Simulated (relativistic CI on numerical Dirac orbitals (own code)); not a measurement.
**Sensitivity of the levels of Rg11+ to α and to the nuclear radius**

Calculated at this level of theory: Dirac-Coulomb-Breit CI, KLI orbitals optimised for each configuration, derivatives by finite differences, unscaled Slater integrals, QED left out (own radial code, finite nucleus).

CI space (outside the closed core [Xe] 4f14 5d10): 5f14.6s2.6p6, 5f14.6s2.6p5.6d, 5f14.6s2.6p5.6f, 5f13.6s2.6p6.6d, 5f14.6s.6p6.6d, 5f14.6s2.6p5.7s, 5f13.6s2.6p6.7s. Double excitations out of closed p, d and f shells are left out; levels of such configurations are missing from the list, as are those of other unlisted configurations, and high levels can miss mixing partners.

With x = (α/α₀)² − 1 an excitation energy changes as ω = ω₀ + qx; K = 2q/ω₀ is the relative enhancement. Terms are leading LS components, so labels can repeat. The field-shift factor is F = δν/δ⟨r²⟩ for the transition from the lowest level.

Lowest level 5f14.6s2.6p6 1S_0.

```tsv
Level	ω₀ (cm⁻¹)	q (cm⁻¹)	F (GHz/fm²)
5f14.6s2.6p5.6d 3P°_0	379320	18090	150
5f14.6s2.6p5.6d 3P°_1	391552	21480	157
5f14.6s2.6p5.6d 3F°_3	402432	18830	150
5f14.6s2.6p5.6d 3D°_2	405685	19230	154
5f14.6s2.6p5.6d 3F°_4	431087	50840	195
5f14.6s2.6p5.6d 1D°_2	437601	49830	203
5f14.6s2.6p5.6d 3D°_3	452827	50400	196
5f14.6s2.6p5.6d 1P°_1	496168	33860	272
5f14.6s2.6p5.7s 3P°_2	572886	-242700	1650
5f13.6s2.6p6.6d 3P°_2	583376	-217200	1010
5f14.6s2.6p5.7s 1P°_1	586244	-237200	2140
5f13.6s2.6p6.6d 3H°_5	587455	-205000	342
5f13.6s2.6p6.6d 3D°_3	594364	-204300	344
5f13.6s2.6p6.6d 3G°_4	597900	-204200	344
5f13.6s2.6p6.6d 3P°_1	624680	-167300	383
5f13.6s2.6p6.6d 3H°_6	625037	-171100	386
5f13.6s2.6p6.6d 1D°_2	628011	-171000	389
5f13.6s2.6p6.6d 3H°_4	631730	-167900	375
5f13.6s2.6p6.6d 3D°_3	636299	-170600	388
5f13.6s2.6p6.6d 1G°_4	637662	-170400	386
5f13.6s2.6p6.6d 3F°_2	637898	-163800	367
5f13.6s2.6p6.6d 3G°_5	638664	-171000	388
5f13.6s2.6p6.6d 3G°_3	646873	-166300	373
```

At this charge transitions that keep the count of f electrons are usually good to a few per cent. Levels and lines within the n = 5 or 6 shells can be off by up to 10 % or somewhat more, and those that change n by about 2 %, since core polarisation is missing. Levels that differ in their count of f electrons can be misplaced by several ten thousand cm⁻¹, since the correlation energy of f electrons is missing or only estimated; rates across such gaps can be off by orders of magnitude.

Which transition from the lowest level has the largest |K|?

5f14.6s2.6p5.7s 3P°_2 at 572886 cm⁻¹, K = -0.847.
